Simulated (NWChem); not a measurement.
```csv
,SMILES,formula,geometry optimised at
A,[SiH]Br,"SiHBr, singlet",PBE-D3(BJ)/def2-SVP
B,O=C1CCCC1,C5H8O,PBE0/def2-SVP
C,C1CCOC1,C4H8O,PBE0/def2-SVP
D,[F][Sb]([F])[F],SbF3,PBE0/def2-SVP
```

### Question
Rank by dipole moment, lowest first, as NWChem gives it at B3LYP/def2-TZVP; def2 core potentials past Kr. Flexible species stand in one conformer each, which need not be the lowest.

### Answer
A (1.17 D), C (1.74 D), B (3.14 D), D (4.05 D)
